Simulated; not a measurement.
Consider the cleavage of the Si–Si bond: `O[SiH2][SiH]([SiH3])S` + `C#CS` → `C#CS[SiH3]` + `O[SiH2][SiH2]S`.

Computed with an electronic-structure code on PBE0-D4/def2-TZVP structures; ΔE is electronic, products minus reactants. CCSD(T)/CBS is the MP2 limit (def2-TZVPP, def2-QZVPP) plus CCSD(T) − MP2 in def2-TZVPP, frozen cores. This one scheme is used for every species. Functionals use def2-TZVPP. B3LYP here is the variant with VWN-RPA as its local correlation; programs differ in this. One conformer a species, not always the lowest.

`O[SiH2][SiH]([SiH3])S`:

Z-matrix (Å, degrees):
```
Si
Si 1 2.337
O 1 1.657 2 104.3
H 1 1.491 2 110.6 3 119.3
H 1 1.492 2 112.3 3 -120.7
S 2 2.148 1 106.0 3 -41.9
Si 2 2.337 1 111.9 3 -158.7
H 2 1.492 1 110.5 3 79.3
H 3 0.958 1 118.0 2 174.0
H 6 1.346 2 94.0 1 36.3
H 7 1.487 2 110.6 1 171.7
H 7 1.486 2 109.8 1 51.2
H 7 1.488 2 109.5 1 -68.4
```

`C#CS`:

Cartesian coordinates in Å:
```
C -0.931 -0.368 0.749
C -0.154 -0.077 -0.123
S 0.834 0.280 -1.433
H -1.609 -0.621 1.530
H 1.859 0.787 -0.724
```

`C#CS[SiH3]`:

Cartesian coordinates in Å:
```
C 0.842 2.087 -0.625
C 0.451 1.353 0.246
S -0.089 0.359 1.491
Si -0.523 -1.350 0.253
H 1.188 2.737 -1.393
H -1.554 -0.996 -0.749
H 0.714 -1.812 -0.419
H -1.029 -2.377 1.196
```

`O[SiH2][SiH2]S`:

```xyz
10

O    -0.281    0.745   -1.904
Si   -0.777   -0.499   -0.940
Si    0.713   -0.574    0.869
S     1.064    1.500    1.359
H     0.142    1.473   -1.439
H    -0.794   -1.729   -1.770
H    -2.152   -0.272   -0.406
H     2.062   -1.067    0.486
H     0.236   -1.334    2.056
H    -0.214    1.758    1.689
```

Task: Is it downhill or uphill in electronic energy at CCSD(T)/CBS, and by how much? (Estimate.)

Result: Computed: Downhill: ΔE = -52.0 kJ/mol.

Task: What do these levels give: r2SCAN-D4, B3LYP-D4, ωB97X-V, PBE, r2SCAN, MP2/def2-TZVPP, SCS-MP2/def2-TZVPP, CCSD/def2-TZVPP, HF/def2-QZVPP, MP2/def2-QZVPP, MP2/CBS(def2), CCSD/CBS(def2)? (Best estimate.)

Result: the program gave: r2SCAN-D4 -50.7, B3LYP-D4 -49.8, ωB97X-V -49.9, PBE -44.7, r2SCAN -51.5, MP2/def2-TZVPP -59.1, SCS-MP2/def2-TZVPP -58.9, CCSD/def2-TZVPP -50.5, HF/def2-QZVPP -61.1, MP2/def2-QZVPP -60.4, MP2/CBS(def2) -60.9, CCSD/CBS(def2) -52.2 kJ/mol.

Largest T1 diagnostic among the species: 0.013.

Wall times of runs on species here (5 to 13 atoms): PBE0-D4/def2-TZVPP single point (4 runs), 1.9 to 6 s each on 2 to 4 threads; r2SCAN-D4/def2-TZVPP single point (4 runs), 3.6 to 8 s each on 2 to 4 threads; wB97X-V/def2-TZVPP single point (4 runs), 5.5 to 15 s each on 2 to 4 threads; PBE0-D4/def2-TZVP relaxation (4 runs), 15 to 68 s each on 2 to 4 threads; CCSD(T)/def2-QZVPP single point, 2.2 min on 2 threads; CCSD(T)/def2-TZVPP single point (4 runs), 11 s to 16 min each on 2 to 4 threads. They ran on Arm Neoverse V1 or Arm Neoverse V2 (where recorded). Some hosts were shared with other jobs. The program was a development build.
